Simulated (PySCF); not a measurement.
Gas-phase reaction: 2 C₆H₅OH (phenol) + 3 (CH₃)₂SiH₂ → 2 (CH₃)₃SiOH + vinylsilane + 5 C₂H₂ (acetylene)

Computed with PySCF and rigid-rotor harmonic-oscillator thermochemistry at 1 bar. † marks an energy on the PBE0/def2-TZVP geometry and frequencies; other levels use their own. 6-31G* has spherical d functions here. All species are closed-shell singlets. B3LYP is the form with VWN-RPA correlation. The harmonic model lacks anharmonicity and excited electronic states, which grow with temperature; levels with a mode under 35 cm⁻¹ are left out. Internal rotation in C₆H₅OH (phenol), (CH₃)₂SiH₂, (CH₃)₃SiOH, vinylsilane is treated as a harmonic vibration of one conformer, which makes the entropy rough.

```
level               ΔE electronic, kJ  ΔH°(298 K), kJ  ΔS°(298 K), J/K  ΔG°(1200 K), kJ
------------------  -----------------  --------------  ---------------  ---------------
B3LYP/6-31G*                      961             911              520              243
B3LYP/def2-TZVP†                  793             747              514               90
BLYP/def2-TZVP†                   735             688              514               31
HF/6-31G*                         830             784              504              140
PBE/def2-SVP                     1065            1020              518              359
PBE/def2-TZVP†                    918             872              514              215
PBE0/def2-SVP†                   1098            1051              514              394
ωB97M-V/def2-TZVP†                817             770              514              114
```
ΔH° is lowest at BLYP/def2-TZVP† and highest at PBE0/def2-SVP†. No reference value is set beside these.
